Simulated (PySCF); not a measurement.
[C6H8ClNO]-: g tensor and hyperfine couplings

Species: C₆H₈ClNO (charge -1 and doublet state).
Z-matrix (Å and degrees, GFN2-xTB geometry), rows numbered from 1:
```
C 
C   1  1.3521
N   2  1.3374  1  123.65
C   3  1.3317  2  118.49  1   179.09
C   4  1.3959  3  125.51  2   179.16
C   5  1.3839  4  124.94  3   178.72
Cl  6  1.7345  5  121.88  4    16.19
O   5  1.3991  4  123.73  3     0.53
C   8  1.4094  5  115.94  4    40.36
H   1  1.0779  2  121.29  3  -179.97
H   1  1.0766  2  121.26  3     0.27
H   2  1.1060  1  117.96  3   179.92
H   4  1.1007  3  119.24  2    -0.39
H   6  1.0757  5  121.69  4   173.49
H   9  1.0916  8  106.18  5  -169.40
H   9  1.0992  8  110.84  5    72.17
H   9  1.0936  8  110.33  5   -49.19
```

The hyperfine couplings belong to this conformer and change with its torsions.

As a line formula: `C=C[N-][CH]/C(=C\Cl)OC` [radical] (charge -1).

Method used: PySCF 2.14.0, UKS B3LYP, pcH-1 on C Cl H N O, non-relativistic, mean-field spin-orbit, GIAO. Whether the extra electron is bound in the gas phase wasn't checked; a finite basis holds it in any case. A GFN2-xTB geometry isn't a minimum of the functional, and hyperfine couplings can be far from their values at a DFT geometry, by a factor of two or more for some ions and for spin on atoms past the first row. The frame is twisted about the C5–C6 bond at this geometry (dihedral O8–C5–C6–H14 = -8°); couplings at other torsion angles weren't computed. No stability test was run, so a lower SCF solution isn't excluded.

| Quantity | Value |
| --- | --- |
| g1, g2, g3 | 2.00184, 2.00363, 2.00496 |
| g_iso | 2.00348 |
| Form of g | rhombic: the two nearest values differ by 43 % of g3 − g1 |
| ⟨S²⟩ | 0.7651 (exact 0.7500) |
| α and β electrons | 39, 38 |
| Basis functions | 315 |

Hyperfine couplings atom by atom, in mT; T1 to T3 are the principal values of the dipolar part; ρ(0) is the spin density at the nucleus (MHz turned into mT with g_iso):

```tsv
atom	isotope	a_iso	of which spin–orbit	T1	T2	T3	Mulliken spin population	ρ(0) (bohr⁻³)
C1	13C	0.75	0.00	-0.78	-0.74	1.52	0.30	0.0188
C2	13C	-0.57	0.00	-0.24	0.06	0.19	-0.07	-0.0142
N3	14N	0.27	0.00	-0.35	-0.34	0.69	0.18	0.0232
C4	13C	0.45	0.00	-0.83	-0.76	1.59	0.26	0.0112
C5	13C	-0.77	0.00	-0.07	-0.05	0.12	-0.03	-0.0193
C6	13C	2.34	0.01	-1.30	-1.25	2.55	0.42	0.0582
Cl7	35Cl	0.15	0.00	-0.33	-0.16	0.49	0.02	0.0095
O8	17O	0.10	0.00	-0.04	-0.01	0.05	0.00	-0.0044
C9	13C	-0.15	0.00	-0.02	-0.01	0.02	0.00	-0.0039
H10	1H	-0.63	0.00	-0.39	0.01	0.38	-0.01	-0.0039
H11	1H	-0.60	0.00	-0.32	-0.01	0.33	-0.01	-0.0038
H12	1H	0.07	0.00	-0.12	-0.02	0.14	0.00	0.0005
H13	1H	-0.64	0.00	-0.30	-0.09	0.39	-0.01	-0.0040
H14	1H	-0.85	0.00	-0.62	0.00	0.63	-0.02	-0.0053
H15	1H	0.00	0.00	-0.03	-0.01	0.05	0.00	0.0000
H16	1H	-0.02	0.00	-0.06	-0.02	0.08	0.00	-0.0001
H17	1H	0.06	0.00	-0.09	-0.04	0.13	0.00	0.0003
```

The Mulliken spin populations are largest on C6 (+0.42), C1 (+0.30), C4 (+0.26) and N3 (+0.18). Four atoms exceed +0.15. The positive populations add up to 1.17 and the negative ones to -0.17, together 2S = 1.

The SMILES `C=C[N-][CH]/C(=C\Cl)OC` draws the unpaired electron on C4, whose computed spin population is only +0.26.

Axes: g2 points within 14° of the C1–H11 bond and g3 points within 7° of the C4–C5 bond.

Under fast tumbling the dipolar parts average out, and these isotropic splittings remain (the largest six): 1 × 1H (H14, I = 1/2, 2 lines) with 0.85 mT, 1 × 1H (H13, I = 1/2, 2 lines) with 0.64 mT, 1 × 1H (H10, I = 1/2, 2 lines) with 0.63 mT, 1 × 1H (H11, I = 1/2, 2 lines) with 0.60 mT, 1 × 14N (N3, I = 1, 3 lines) with 0.27 mT and 1 × 35Cl (Cl7, I = 3/2, 4 lines) with 0.15 mT.

Main isotope only: 35Cl (natural samples also hold 24 % 37Cl, magnetic too, which adds its own pattern).

The 13C coupling of C6 (65.6 MHz) shows only in satellite lines or after enrichment, since that isotope makes up about 1.07 % of natural carbon.

Time: 4.5 min wall (with the writing of density and orbital grids); peak memory 1.1 GiB. Hardware: an AMD EPYC with one thread, no GPU, on a shared host.
